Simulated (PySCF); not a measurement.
Geometry:
```
atom   x (Å)   y (Å)   z (Å)
  W1   0.371   0.342  -0.672
  S2   0.306   0.385   1.932
  C3  -0.950  -0.847   2.387
  H4  -1.944  -0.598   1.980
  H5  -1.034  -0.878   3.487
  H6  -0.686  -1.859   2.039
  C7   0.437   0.327  -2.659
  O8   0.470   0.312  -3.824
  C9   2.423   0.352  -0.543
 O10   3.572   0.355  -0.471
 C11  -1.681   0.344  -0.673
 O12  -2.834   0.351  -0.665
 C13   0.375   2.397  -0.610
 O14   0.375   3.548  -0.569
 C15   0.378  -1.708  -0.573
 O16   0.388  -2.858  -0.500
```

Total charge -1.

Geometry: PBE0-D3(BJ)/def2-SVP; GIAO shifts from PySCF 2.14, gas phase, scalar relativity only through the core potential, averaged over equivalent atoms.

At PBE0/pcSseg-1 (def2-TZVP on W) (266 basis functions, 3.9 min wall time on 1 thread of an AMD EPYC, shared host):
```tsv
atoms	δ (ppm)
S2	-331.2
C7	225.0
C9/C11/C13/C15	221.1
C3	21.6
H4/H5/H6	1.63
O10/O12/O14/O16	402.2
O8	398.3
```

Shifts are taken against calculated references (same method and geometry level): CS2 for ³³S (σref 495.66); TMS for ¹³C (σref 184.41), ¹H (σref 31.27); ¹⁷O (σref 334.56) vs H2O.

Q: Predict the values at B3LYP/pcSseg-1 (def2-TZVP on W) on the same geometry.

A: 
```csv
atoms,δ at B3LYP/pcSseg-1 (def2-TZVP on W),change
S2,-299.8,+31.4
C7,226.3,+1.3
C9/C11/C13/C15,221.2,+0.1
C3,22.5,+0.9
H4/H5/H6,1.66,+0.03
O10/O12/O14/O16,403.2,+1.0
O8,401.8,+3.5
```

Referencing at the same level of theory: ³³S (485.41 ppm) against CS2; TMS for ¹³C (179.24 ppm) and ¹H (31.38 ppm); ¹⁷O (334.04 ppm) vs H2O.

The largest change is at S2 (sulfur bonded to C, W). Cost: 266 basis functions, 2.6 min wall time on 1 thread of an AMD EPYC, shared host. The order of the carbon signals is the same at both levels.

W is described by an effective core potential, so it has no shielding of its own here; spin–orbit effects on the atoms bonded to it, which can be large, are absent, and the values of these neighbours are rough. Unscaled 17O shifts of doubly bonded oxygen tend to come out too high, by tens of ppm or more. Experimental scales use liquid or dissolved standards, which lie at an offset from isolated H2O (liquid H2O: subtract about 36 ppm).
